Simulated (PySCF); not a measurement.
PySCF input:

```python
from pyscf import gto, scf, dft

mol = gto.M(
    atom='''
    In   -0.00000000   -0.00000000   -2.01938987
    O     0.00000000    0.00000000    0.00000000
    In    0.00000000    0.00000000    2.01938987
    ''',
    basis='def2-tzvpd',
    ecp='def2-tzvp',
    charge=1,
    spin=1,
    symmetry='D2h',
    verbose=4,
)

mf = dft.UKS(mol, xc='tpssh').density_fit(auxbasis='def2-universal-jkfit')
mf.grids.level = 3
mf.conv_tol = 1e-9
mf.max_cycle = 100
mf.max_memory = 1500
mf.kernel()
if not mf.converged:
    mf = mf.newton()
    mf.kernel(mf.make_rdm1())
mf.analyze()
```

What final total energy does it print?

-455.19676 Eh (TPSSh/def2-TZVPD).
